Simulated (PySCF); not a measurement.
## Circular dichroism: `[C@@H]1(F)[C@H](OC=O)[C@@H]1O`, C4H5FO3

Geometry (Å), atoms numbered from 1 in this order:
```xyz
13

O     2.0413   -2.0038    0.4069
C     1.4212   -1.3654    1.2020
O     0.5202   -0.4298    0.9388
C     0.2508   -0.1513   -0.4166
C    -0.3495    1.2074   -0.7128
O    -0.5404    2.1264    0.2890
C    -1.2063   -0.0302   -0.8063
F    -2.1212   -0.2184    0.1832
H     1.5116   -1.4556    2.2959
H     0.9469   -0.6235   -1.0998
H    -0.0610    1.7018   -1.6314
H    -0.8517    1.6668    1.0809
H    -1.5661   -0.4240   -1.7475
```

Level of theory: TDDFT BHandHLYP/def2-SVPD circular dichroism and optical rotation, one conformer, gas phase (PySCF 2.14.0). Geometry: GFN2-xTB.

The molecule is flexible and this is one conformer; a measurement averages over conformers. States above about 9.2 eV (minus the energy of the highest occupied orbital) lie near or above the ionisation threshold and depend on the basis.

Q: What are the CIP labels of the stereocentres?

A: C4 R, C5 S, C7 S.

Q: Which excitations and rotatory strengths does the calculation give?

A: Rotatory strengths R in 10⁻⁴⁰ esu² cm², velocity form and length form (origin at the centre of mass); f in length form.
| state | E (eV) | λ (nm) | f | R (velocity) | R (length) | main |
| --- | --- | --- | --- | --- | --- | --- |
| 1 | 6.20 | 200 | 0.002 | -1.9 | -2.0 | HOMO−2→LUMO+1 0.88 |
| 2 | 6.94 | 179 | 0.003 | +3.2 | +2.8 | HOMO→LUMO 0.76 |
| 3 | 7.47 | 166 | 0.005 | -4.5 | -4.5 | HOMO−1→LUMO 0.77 |
| 4 | 7.76 | 160 | 0.145 | +11.2 | +11.5 | HOMO→LUMO+1 0.68, HOMO−1→LUMO+1 0.19 |
| 5 | 8.02 | 155 | 0.007 | +7.1 | +6.8 | HOMO→LUMO+2 0.82, HOMO→LUMO+3 0.08 |
| 6 | 8.27 | 150 | 0.035 | +11.4 | +11.8 | HOMO−1→LUMO+1 0.67, HOMO→LUMO+1 0.21 |
| 7 | 8.54 | 145 | 0.003 | +3.5 | +3.6 | HOMO−1→LUMO+2 0.76, HOMO−1→LUMO+3 0.12 |
| 8 | 8.65 | 143 | 0.004 | -6.9 | -6.8 | HOMO→LUMO+3 0.28, HOMO→LUMO+6 0.25 |
| 9 | 8.88 | 140 | 0.006 | -7.8 | -8.1 | HOMO→LUMO+4 0.59, HOMO→LUMO+3 0.19 |
| 10 | 8.97 | 138 | 0.018 | +8.7 | +9.0 | HOMO→LUMO+5 0.23, HOMO→LUMO+6 0.18 |
| 11 | 9.14 | 136 | 0.056 | +4.2 | +4.1 | HOMO−2→LUMO 0.43, HOMO−2→LUMO+3 0.32 |
| 12 | 9.20 | 135 | 0.0004 | -1.3 | -1.3 | HOMO−1→LUMO+3 0.34, HOMO→LUMO+5 0.23 |
| 13 | 9.34 | 133 | 0.015 | +0.7 | +0.4 | HOMO−1→LUMO+4 0.90 |
| 14 | 9.45 | 131 | 0.003 | -7.2 | -5.8 | HOMO−4→LUMO+1 0.43, HOMO−5→LUMO+1 0.15 |
| 15 | 9.47 | 131 | 0.008 | +6.1 | +5.8 | HOMO→LUMO+5 0.22, HOMO→LUMO+6 0.17 |
| 16 | 9.52 | 130 | 0.101 | -3.2 | -3.4 | HOMO−2→LUMO+3 0.34, HOMO−2→LUMO 0.18 |

Among the states computed, the strongest CD band (largest |R|) is state 6. The largest dissymmetry factor in size, g = 4R/(D+G), with D and G the electric and magnetic dipole strengths, is -0.033 for state 12 (velocity form, f = 0.0006), among bands with |R| over 0.5. The mirror image has the same energies and oscillator strengths and all R with the opposite sign.

A run of the PySCF calculation behind this (13 atoms in its input) needed 71 s of wall time on one thread of Arm Neoverse V1, with a peak memory of 0.86 GiB. The host was shared with other jobs.
